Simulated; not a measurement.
Reactions of C₂H₆F₂Ge (`FC[CH](F)[GeH3]`).

Computed with an electronic-structure code on PBE0-D4/def2-TZVP structures; ΔE is electronic, products minus reactants. CCSD(T)/CBS adds triple-zeta CCSD(T) − MP2 to the extrapolated MP2 energy (def2 sets, frozen cores). This one scheme is used for every species. Triplets are unrestricted, without spin–orbit coupling. For Br, Ge outer-core shells are correlated without core-valence functions, which leaves a few kJ/mol of doubt a bond. Scalar relativity is left out up to krypton. One conformer a species, not always the lowest.

Task: Order these by ΔE at CCSD(T)/CBS, lowest first. (Estimate.)
A. `FC[CH](F)[GeH3]` → `[CH3][GeH2][CH](F)F`
B. `FC[CH](F)[GeH3]` → `F[CH](F)[GeH3]` + `[CH2]` (triplet)
C. `FC[CH](F)[GeH3]` + HBr → `FCC(F)Br` + GeH₄
D. `FC[CH](F)[GeH3]` + HCl → `F[CH]([GeH3])CCl` + H–F
E. `FC[CH](F)[GeH3]` + HCl → `FC[CH](Cl)[GeH3]` + H–F
F. `FC[CH](F)[GeH3]` → `FCCF` + `[GeH2]`
G. `FC[CH](F)[GeH3]` + `NC#CO` → `NC#C[O][GeH3]` + `FCCF`
H. `FC[CH](F)[GeH3]` + `N[SiH2][SiH3]` → `FCN[SiH2][SiH3]` + `F[CH2][GeH3]`

Result: G (-0.61 eV), A (-0.47 eV), E (-0.38 eV), D (-0.27 eV), H (+0.14 eV), C (+0.28 eV), F (+1.47 eV), B (+4.40 eV).

Largest T1 diagnostic: 0.013, for `NC#C[O][GeH3]`.

Wall-clock times of runs on species here: PBE0-D4/def2-TZVP relaxation (18 runs), 0.65 to 89 s each. They ran on 2 to 4 threads of various AMD EPYC, Arm Neoverse and Intel Xeon processors (where recorded), plus one NVIDIA H100 GPU for 2 of the runs. Some shared hosts and GPUs; development build.
